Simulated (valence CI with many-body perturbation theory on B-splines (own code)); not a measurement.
Fm⁹⁴⁺: key properties

Computed by configuration interaction combined with many-body perturbation theory (CI+MBPT): four valence electrons over a frozen Dirac-Fock core [He], radial functions for each j: 11 s, 11 p, 9 d, 7 f, 5 g, 2 h, 1 i, with the one-electron correlation potential Σ1 (screened to all orders), the two-electron term Σ2, the three-electron term Σ3, Breit, model QED; selected single and double excitations, second order for the rest (own B-spline code, finite nucleus).

No measured spectrum was set against this ion. As an estimate, large intervals hold to a few tenths of a per cent, small ones and those within an open d or f shell to about a per cent. Among the levels kept, up to 320 cm⁻¹ of a level comes from second order outside the variational space, and about a tenth of that is noise between levels of different J, which matters for small intervals.

Levels are named by their leading jj configuration (3d3/2^4 stands for four electrons in 3d with j = 3/2), which in mixed levels can hold well under half, so a name can repeat and another be missing.

Rates and lifetimes use the calculated energies. Strong lines usually hold to 10 to 20 %, long lifetimes can be off by a factor of two.

Question: What is the ground level?

Answer: (2s^2 2p1/2^2) J=0, composition 67 % 2s²2p² ³P + 33 % 2s²2p² ¹S.

Question: Where does the other parity begin?

Answer: At (2s 2p1/2^2 2p3/2) J=2, 6587 eV.

Question: Name the longest-lived excited levels whose lifetime is computed, and their main decay.

Answer: (2s^2 2p1/2 2p3/2) J=2 at 6093 eV lives 38.9 ps, mostly by E2 to (2s^2 2p1/2^2) J=0; (2s 2p1/2^2 2p3/2) J=2 at 6587 eV lives 13.2 ps, mostly by E1 to (2s^2 2p1/2 2p3/2) J=1.

Question: Among levels below 30446 eV, which E1 lines absorb most strongly from the ground level?

Answer: to (2s^2 2p1/2 3d3/2) J=1 at 0.05131 nm, f = 0.898; to (2s 2p1/2^2 2p3/2) J=1 at 0.1844 nm, f = 0.479; to (2s 2p1/2^2 3p1/2) J=1 at 0.05462 nm, f = 0.283.

Question: How well does LS coupling describe the low levels?

Answer: Among the lowest 20 levels the leading LS term, summed over configurations, holds 69 % on average. For single configurations the figures are 69 % in LS and 100 % in jj coupling. Terms mix most in the J = 1 level at 6724 eV, where the leading one holds 32 %.

Question: What is the ionisation energy?

Answer: 38436 eV; NIST lists 38400 ± 400 eV (theoretical).

Question: What are the static dipole polarisabilities of the lowest levels?

Answer: (2s^2 2p1/2^2) J=0 1.06e-05 bohr³, of which the core gives 4.54e-08.

Cost: the run behind this needed 3.1 min (wall time) on one thread of Arm Neoverse V1. The host was shared with other jobs.
